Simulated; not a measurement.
# Nudged elastic band run: CH5AlOS

Input file:

```yaml
crystal:
  periodic: [false, false, false]
  atoms:
    - { symbol: Al, position_ang: [-0.055959, 1.26254, -0.659833] }
    - { symbol: O, position_ang: [-0.403062, -0.451728, -1.049062] }
    - { symbol: C, position_ang: [0.172067, -1.185852, -0.064122] }
    - { symbol: S, position_ang: [0.440199, -0.055665, 1.45312] }
    - { symbol: H, position_ang: [1.358979, 1.823403, -1.130573] }
    - { symbol: H, position_ang: [-1.324551, 2.188334, -0.405036] }
    - { symbol: H, position_ang: [-0.442111, -2.029795, 0.273512] }
    - { symbol: H, position_ang: [1.19099, -1.538753, -0.282917] }
    - { symbol: H, position_ang: [-0.848052, -0.058783, 1.847711] }
basis:
  gaussian: { orbitals: "6-31G*" }
hamiltonian:
  xc: pbe0
neb:
  order_check: false
  images: 7
  f_tol: 0.05
  max_iterations: 50
  final_atoms:
    - { symbol: Al, position_ang: [-0.05450298, 1.2624963, -0.66100673] }
    - { symbol: O, position_ang: [-0.41397247, -0.45030242, -1.043107] }
    - { symbol: C, position_ang: [0.16891367, -1.18497138, -0.06298943] }
    - { symbol: S, position_ang: [0.43884536, -0.05778081, 1.45575307] }
    - { symbol: H, position_ang: [-1.31529702, 2.19895023, -0.40828139] }
    - { symbol: H, position_ang: [1.36556319, 1.80940913, -1.13320502] }
    - { symbol: H, position_ang: [-0.43980867, -2.0333313, 0.27427055] }
    - { symbol: H, position_ang: [1.1890072, -1.53240917, -0.28681263] }
    - { symbol: H, position_ang: [-0.85024829, -0.05835958, 1.84817858] }
  initial_path:
    images:
      - { positions_ang: [[-0.055959, 1.26254, -0.659833], [-0.403062, -0.451728, -1.049062], [0.172067, -1.185852, -0.064122], [0.440199, -0.055665, 1.45312], [1.358979, 1.823403, -1.130573], [-1.324551, 2.188334, -0.405036], [-0.442111, -2.029795, 0.273512], [1.19099, -1.538753, -0.282917], [-0.848052, -0.058783, 1.847711]] }
      - { positions_ang: [[-0.00904913, 1.24757558, -0.7541761], [-0.46820246, -0.43754394, -0.93683148], [0.15964169, -1.16440752, 0.02389984], [0.3030356, -0.18781716, 1.59399174], [1.28898296, 1.70569996, -1.42711078], [-1.05286158, 2.28071321, -0.34688474], [-0.34867982, -2.06761841, 0.26076354], [1.23594899, -1.14528674, -0.31069186], [-1.02031625, -0.27761398, 1.87983985]] }
      - { positions_ang: [[0.03786074, 1.23261116, -0.8485192], [-0.53334292, -0.42335987, -0.82460097], [0.14721639, -1.14296305, 0.11192168], [0.1658722, -0.31996931, 1.73486347], [1.21898692, 1.58799692, -1.72364856], [-0.78117216, 2.37309241, -0.28873348], [-0.25524864, -2.10544182, 0.24801509], [1.28090798, -0.75182048, -0.33846672], [-1.1925805, -0.49644495, 1.9119687]] }
      - { positions_ang: [[0.0847706, 1.21764674, -0.9428623], [-0.59848339, -0.40917581, -0.71237045], [0.13479108, -1.12151857, 0.19994351], [0.0287088, -0.45212147, 1.87573521], [1.14899088, 1.47029387, -2.02018634], [-0.50948274, 2.46547162, -0.23058222], [-0.16181745, -2.14326523, 0.23526663], [1.32586697, -0.35835422, -0.36624159], [-1.36484476, -0.71527593, 1.94409754]] }
      - { positions_ang: [[0.13168047, 1.20268232, -1.03720539], [-0.66362385, -0.39499175, -0.60013994], [0.12236578, -1.1000741, 0.28796535], [-0.1084546, -0.58427362, 2.01660694], [1.07899484, 1.35259083, -2.31672412], [-0.23779333, 2.55785083, -0.17243096], [-0.06838627, -2.18108864, 0.22251818], [1.37082596, 0.03511204, -0.39401645], [-1.53710901, -0.93410691, 1.97622639]] }
      - { positions_ang: [[0.08513461, 1.21763582, -0.94315573], [-0.601211, -0.40881942, -0.7108817], [0.13400275, -1.12129842, 0.20022666], [0.02837039, -0.45265042, 1.87639348], [0.48042188, 1.56418068, -1.83961344], [0.1630458, 2.3707404, -0.41262448], [-0.16124187, -2.1441493, 0.23545627], [1.32537127, -0.35676827, -0.3672155], [-1.36539383, -0.71517008, 1.94421444]] }
      - { positions_ang: [[0.03858875, 1.23258931, -0.84910606], [-0.53879816, -0.42264708, -0.82162347], [0.14563972, -1.14252274, 0.11248796], [0.16519538, -0.32102722, 1.73618001], [-0.11815109, 1.77577053, -1.36250276], [0.56388493, 2.18362998, -0.65281799], [-0.25409747, -2.10720997, 0.24839437], [1.27991658, -0.74864857, -0.34041454], [-1.19367865, -0.49623324, 1.91220249]] }
      - { positions_ang: [[-0.00795712, 1.24754281, -0.75505639], [-0.47638531, -0.43647475, -0.93236524], [0.1572767, -1.16374706, 0.02474927], [0.30202037, -0.18940402, 1.59596654], [-0.71672405, 1.98736038, -0.88539207], [0.96472406, 1.99651955, -0.89301151], [-0.34695307, -2.07027063, 0.26133246], [1.23446189, -1.14052887, -0.31361359], [-1.02196347, -0.27729641, 1.88019053]] }
      - { positions_ang: [[-0.05450298, 1.2624963, -0.66100673], [-0.41397247, -0.45030242, -1.043107], [0.16891367, -1.18497138, -0.06298943], [0.43884536, -0.05778081, 1.45575307], [-1.31529702, 2.19895023, -0.40828139], [1.36556319, 1.80940913, -1.13320502], [-0.43980867, -2.0333313, 0.27427055], [1.1890072, -1.53240917, -0.28681263], [-0.85024829, -0.05835958, 1.84817858]] }
```

Run as:

```bash
$ dft run input.yaml --threads 1 --pin off --max-ram 2048MiB --backend cpu --events-out ev --progress --plain --runs-dir out
```

Output, in part (warnings, iteration lines):

```
NEB end point (image 0): max|allowed force component| = 1.646e-2 eV/Å (the criterion of neb.relax_end_points is 1.000e-2)
NEB end point (image 8): max|allowed force component| = 1.829e-2 eV/Å (the criterion of neb.relax_end_points is 1.000e-2)
NEB iter   1: max|band force component| = 6.845e1 eV/Å  barrier→ = 25.4106 eV  barrier← = 25.4106 eV  Δτ_max = 0.2000 Å  (233 SCF iters)
NEB iter   2: max|band force component| = 2.013e1 eV/Å  barrier→ = 9.5841 eV  barrier← = 9.5840 eV  Δτ_max = 0.2000 Å  (207 SCF iters)
NEB iter   3: max|band force component| = 1.234e1 eV/Å  barrier→ = 5.1581 eV  barrier← = 5.1581 eV  Δτ_max = 0.2000 Å  (201 SCF iters)
NEB iter   4: max|band force component| = 6.658e0 eV/Å  barrier→ = 2.6304 eV  barrier← = 2.6304 eV  Δτ_max = 0.2000 Å  (197 SCF iters)
NEB iter   5: max|band force component| = 7.881e0 eV/Å  barrier→ = 1.7941 eV  barrier← = 1.7940 eV  Δτ_max = 0.0993 Å  (201 SCF iters)
NEB iter   6: max|band force component| = 2.111e0 eV/Å  barrier→ = 1.0084 eV  barrier← = 1.0084 eV  Δτ_max = 0.1956 Å  (195 SCF iters)
NEB iter   7: max|band force component| = 1.023e0 eV/Å  barrier→ = 0.8370 eV  barrier← = 0.8370 eV  Δτ_max = 0.2000 Å  (200 SCF iters)
NEB iter   8: max|band force component| = 5.846e-1 eV/Å  barrier→ = 0.7204 eV  barrier← = 0.7203 eV  Δτ_max = 0.1985 Å  (197 SCF iters)
NEB iter   9: max|band force component| = 5.072e-1 eV/Å  barrier→ = 0.6590 eV  barrier← = 0.6590 eV  Δτ_max = 0.1980 Å  (196 SCF iters)
NEB iter  10: max|band force component| = 5.838e-1 eV/Å  barrier→ = 0.6110 eV  barrier← = 0.6110 eV  Δτ_max = 0.1968 Å  (197 SCF iters)
NEB iter  11: max|band force component| = 9.426e-1 eV/Å  barrier→ = 0.5692 eV  barrier← = 0.5692 eV  Δτ_max = 0.1004 Å  (198 SCF iters)
NEB iter  12: max|band force component| = 7.865e-1 eV/Å  barrier→ = 0.5315 eV  barrier← = 0.5314 eV  Δτ_max = 0.1965 Å  (198 SCF iters)
NEB iter  13: max|band force component| = 6.686e-1 eV/Å  barrier→ = 0.4687 eV  barrier← = 0.4686 eV  Δτ_max = 0.1707 Å  (196 SCF iters)
NEB iter  14: max|band force component| = 3.441e-1 eV/Å  barrier→ = 0.4082 eV  barrier← = 0.4082 eV  CI = image 4  Δτ_max = 0.2000 Å  (198 SCF iters)
NEB iter  15: max|band force component| = 6.914e-1 eV/Å  barrier→ = 0.4247 eV  barrier← = 0.4246 eV  CI = image 4  Δτ_max = 0.1001 Å  (196 SCF iters)
NEB iter  16: max|band force component| = 4.399e-1 eV/Å  barrier→ = 0.3974 eV  barrier← = 0.3974 eV  CI = image 4  Δτ_max = 0.0999 Å  (193 SCF iters)
NEB iter  17: max|band force component| = 2.015e-1 eV/Å  barrier→ = 0.3691 eV  barrier← = 0.3690 eV  CI = image 4  Δτ_max = 0.1732 Å  (192 SCF iters)
NEB iter  18: max|band force component| = 3.069e-1 eV/Å  barrier→ = 0.3496 eV  barrier← = 0.3496 eV  CI = image 4  Δτ_max = 0.0878 Å  (188 SCF iters)
NEB iter  19: max|band force component| = 5.038e-1 eV/Å  barrier→ = 0.3573 eV  barrier← = 0.3572 eV  CI = image 4  Δτ_max = 0.0881 Å  (196 SCF iters)
NEB iter  20: max|band force component| = 7.307e-1 eV/Å  barrier→ = 0.3655 eV  barrier← = 0.3654 eV  CI = image 4  Δτ_max = 0.1353 Å  (198 SCF iters)
NEB iter  21: max|band force component| = 4.880e-1 eV/Å  barrier→ = 0.3523 eV  barrier← = 0.3523 eV  CI = image 4  Δτ_max = 0.1697 Å  (196 SCF iters)
NEB iter  22: max|band force component| = 6.170e-1 eV/Å  barrier→ = 0.3544 eV  barrier← = 0.3543 eV  CI = image 4  Δτ_max = 0.0856 Å  (194 SCF iters)
NEB iter  23: max|band force component| = 3.858e-1 eV/Å  barrier→ = 0.3484 eV  barrier← = 0.3484 eV  CI = image 4  Δτ_max = 0.1722 Å  (199 SCF iters)
NEB iter  24: max|band force component| = 2.188e-1 eV/Å  barrier→ = 0.3581 eV  barrier← = 0.3581 eV  CI = image 4  Δτ_max = 0.2000 Å  (194 SCF iters)
NEB iter  25: max|band force component| = 4.153e-1 eV/Å  barrier→ = 0.3602 eV  barrier← = 0.3602 eV  CI = image 4  Δτ_max = 0.1000 Å  (193 SCF iters)
NEB iter  26: max|band force component| = 2.100e-1 eV/Å  barrier→ = 0.3619 eV  barrier← = 0.3619 eV  CI = image 4  Δτ_max = 0.1990 Å  (187 SCF iters)
NEB iter  27: max|band force component| = 1.653e-1 eV/Å  barrier→ = 0.3745 eV  barrier← = 0.3744 eV  CI = image 4  Δτ_max = 0.1414 Å  (193 SCF iters)
NEB iter  28: max|band force component| = 2.036e-1 eV/Å  barrier→ = 0.3820 eV  barrier← = 0.3820 eV  CI = image 4  Δτ_max = 0.0714 Å  (195 SCF iters)
NEB iter  29: max|band force component| = 1.484e-1 eV/Å  barrier→ = 0.3874 eV  barrier← = 0.3874 eV  CI = image 4  Δτ_max = 0.0719 Å  (196 SCF iters)
NEB iter  30: max|band force component| = 2.734e-1 eV/Å  barrier→ = 0.3956 eV  barrier← = 0.3956 eV  CI = image 4  Δτ_max = 0.0355 Å  (198 SCF iters)
NEB iter  31: max|band force component| = 2.250e-1 eV/Å  barrier→ = 0.3885 eV  barrier← = 0.3884 eV  CI = image 4  Δτ_max = 0.0355 Å  (189 SCF iters)
NEB iter  32: max|band force component| = 9.071e-2 eV/Å  barrier→ = 0.3841 eV  barrier← = 0.3841 eV  CI = image 4  Δτ_max = 0.0714 Å  (195 SCF iters)
NEB iter  33: max|band force component| = 1.637e-1 eV/Å  barrier→ = 0.3839 eV  barrier← = 0.3838 eV  CI = image 4  Δτ_max = 0.0355 Å  (198 SCF iters)
NEB iter  34: max|band force component| = 1.668e-1 eV/Å  barrier→ = 0.3852 eV  barrier← = 0.3851 eV  CI = image 4  Δτ_max = 0.0178 Å  (189 SCF iters)
NEB iter  35: max|band force component| = 1.312e-1 eV/Å  barrier→ = 0.3857 eV  barrier← = 0.3857 eV  CI = image 4  Δτ_max = 0.0178 Å  (179 SCF iters)
NEB iter  36: max|band force component| = 8.488e-2 eV/Å  barrier→ = 0.3866 eV  barrier← = 0.3866 eV  CI = image 4  Δτ_max = 0.0178 Å  (179 SCF iters)
NEB iter  37: max|band force component| = 8.518e-2 eV/Å  barrier→ = 0.3876 eV  barrier← = 0.3875 eV  CI = image 4  Δτ_max = 0.0355 Å  (184 SCF iters)
NEB iter  38: max|band force component| = 1.050e-1 eV/Å  barrier→ = 0.3865 eV  barrier← = 0.3865 eV  CI = image 4  Δτ_max = 0.0356 Å  (188 SCF iters)
NEB iter  39: max|band force component| = 1.290e-1 eV/Å  barrier→ = 0.3826 eV  barrier← = 0.3826 eV  CI = image 4  Δτ_max = 0.0178 Å  (182 SCF iters)
NEB iter  40: max|band force component| = 1.085e-1 eV/Å  barrier→ = 0.3835 eV  barrier← = 0.3835 eV  CI = image 4  Δτ_max = 0.0178 Å  (185 SCF iters)
NEB iter  41: max|band force component| = 9.842e-2 eV/Å  barrier→ = 0.3819 eV  barrier← = 0.3818 eV  CI = image 4  Δτ_max = 0.0356 Å  (184 SCF iters)
NEB iter  42: max|band force component| = 1.304e-1 eV/Å  barrier→ = 0.3765 eV  barrier← = 0.3765 eV  CI = image 4  Δτ_max = 0.0355 Å  (188 SCF iters)
NEB iter  43: max|band force component| = 1.411e-1 eV/Å  barrier→ = 0.3702 eV  barrier← = 0.3701 eV  CI = image 4  Δτ_max = 0.0356 Å  (189 SCF iters)
NEB iter  44: max|band force component| = 1.592e-1 eV/Å  barrier→ = 0.3640 eV  barrier← = 0.3639 eV  CI = image 4  Δτ_max = 0.0356 Å  (186 SCF iters)
NEB iter  45: max|band force component| = 1.684e-1 eV/Å  barrier→ = 0.3580 eV  barrier← = 0.3580 eV  CI = image 4  Δτ_max = 0.0711 Å  (187 SCF iters)
NEB iter  46: max|band force component| = 2.021e-1 eV/Å  barrier→ = 0.3529 eV  barrier← = 0.3529 eV  CI = image 4  Δτ_max = 0.1435 Å  (186 SCF iters)
NEB iter  47: max|band force component| = 2.348e-1 eV/Å  barrier→ = 0.3460 eV  barrier← = 0.3460 eV  CI = image 4  Δτ_max = 0.0713 Å  (198 SCF iters)
NEB iter  48: max|band force component| = 1.646e-1 eV/Å  barrier→ = 0.3384 eV  barrier← = 0.3383 eV  CI = image 4  Δτ_max = 0.0711 Å  (186 SCF iters)
NEB iter  49: max|band force component| = 1.822e-1 eV/Å  barrier→ = 0.3297 eV  barrier← = 0.3297 eV  CI = image 4  Δτ_max = 0.0711 Å  (188 SCF iters)
NEB iter  50: max|band force component| = 1.904e-1 eV/Å  barrier→ = 0.3213 eV  barrier← = 0.3212 eV  CI = image 4  Δτ_max = 0.0710 Å  (187 SCF iters)
Error: NEB band did not converge after 50 iterations: max|band force component| = 1.90e-1 eV/Å (threshold 5.0e-2); raise `neb.max_iterations` in a new run, which can start from the last band evaluated (`neb.initial_path`, with `crystal.atoms` and `neb.final_atoms` set to its first and last images), …
```

The run ended unconverged. The band didn't meet its force threshold, so its energies are provisional: the largest band force was still 0.19 eV/Å, and over the last iterations the top moved between 0.32 and 0.34 eV. Neighbouring images lie up to 1.9 Å apart, so the band is torn or far too coarse.

Final band:

```
image  path coordinate (Å)  energy (eV)
    0                 0.00         0.00
    1                 0.65         0.11
    2                 1.31         0.22
    3                 1.97         0.24
    4                 2.63         0.32
    5                 4.52         0.16
    6                 6.44         0.26
    7                 8.35         0.24
    8                10.26         0.00
```

Time of the run: 21 min on 1 thread of Intel(R) Xeon(R) Platinum 8375C CPU @ 2.90GHz (Ice Lake), with other jobs on the host, peak memory 0.17 GiB.
